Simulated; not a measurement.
`C[SiH](N)[SeH]` + `N[SiH3]` → `N[SiH2][SeH]` + `C[SiH2]N`  (formal exchange of groups at the Se–Si bond)

Computed with an electronic-structure code on PBE0-D4/def2-TZVP structures; ΔE is electronic, products minus reactants. CCSD(T)/CBS adds triple-zeta CCSD(T) − MP2 to the extrapolated MP2 energy (def2 sets, frozen cores). This one scheme is used for every species. Functionals use def2-TZVPP. B3LYP here is the variant with VWN-RPA as its local correlation; programs differ in this. For Se outer-core shells are correlated without core-valence functions, which leaves a few kJ/mol of doubt a bond. Scalar relativity is left out up to krypton. One conformer a species, not always the lowest.

| level | ΔE (kcal/mol) | difference from CCSD(T)/CBS |
| --- | --- | --- |
| r2SCAN-D4 | 0.1 | -0.3 |
| B3LYP-D4 | 0.4 | 0.0 |
| ωB97X-V | 0.4 | 0.0 |
| r2SCAN | 0.0 | -0.4 |
| HF/def2-TZVPP | 0.1 | -0.3 |
| SCS-MP2/def2-TZVPP | 0.6 | 0.2 |
| CCSD(T)/def2-TZVPP | 0.5 | 0.1 |
| HF/def2-QZVPP | 0.0 | -0.4 |
| MP2/def2-QZVPP | 0.7 | 0.3 |
| HF/CBS(def2) | 0.0 | -0.4 |
| CCSD(T)/CBS | 0.4 | 0 |

Largest T1 diagnostic among the species: 0.009.

The D4 term adds +0.8 kcal/mol with B3LYP and +0.5 kcal/mol with PBE0; it sums over pairs of atoms, weighted by their polarisabilities, and B3LYP, whose exchange is more repulsive, gets the larger term.

CCSD(T)/CBS has its own doubt, a few kJ/mol and more with outer-core shells, so smaller differences from it don't rank the levels.

Wall times of runs on species here (7 to 11 atoms): PBE0-D4/def2-TZVPP single point (4 runs), 0.6 to 3.6 s each; wB97X-V/def2-TZVPP single point (4 runs), 1.8 to 9.5 s each; PBE0-D4/def2-TZVP relaxation (4 runs), 4 to 92 s each; PBE0-D4/def2-TZVP vibrational analysis (3 runs), 15 s to 2 min each. They ran on 2 to 4 threads of Arm Neoverse V1 or Arm Neoverse V2 (where recorded). Some hosts were shared, so the times are rough. The program was a development build.
